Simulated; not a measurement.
Ra, configuration [Rn] 7s2. Method: Dirac Kohn-Sham, PBE, spin-unpolarised, spherical densities, point nucleus; computed with a radial shooting solver on a logarithmic mesh with Libxc functionals.

Spin-orbit splittings of the eigenvalues, e(l+1/2) - e(l-1/2), with zeta = 2 splitting/(2l+1) and mean radii in bohr:

| shell | occ. | splitting (eV) | zeta (eV) | <r> j=l-1/2 | <r> j=l+1/2 |
|---|---|---|---|---|---|
| 2p | 6 | 3077 | 2051 | 0.04921 | 0.05890 |
| 3p | 6 | 700.4 | 466.9 | 0.1480 | 0.1655 |
| 3d | 10 | 145.2 | 58.06 | 0.1431 | 0.1484 |
| 4p | 6 | 178.3 | 118.9 | 0.3429 | 0.3786 |
| 4d | 10 | 33.10 | 13.24 | 0.3779 | 0.3888 |
| 4f | 14 | 8.229 | 2.351 | 0.3850 | 0.3907 |
| 5p | 6 | 39.09 | 26.06 | 0.7682 | 0.8495 |
| 5d | 10 | 5.545 | 2.218 | 0.9793 | 1.010 |
| 6p | 6 | 5.623 | 3.749 | 1.917 | 2.177 |
| 6d | 0 | 0.2328 | 0.09313 | 4.155 | 4.437 |
| 7p | 0 | 0.3739 | 0.2493 | 6.300 | 7.164 |

The run behind this needed 0.18 s of wall time on one thread (processor not recorded).
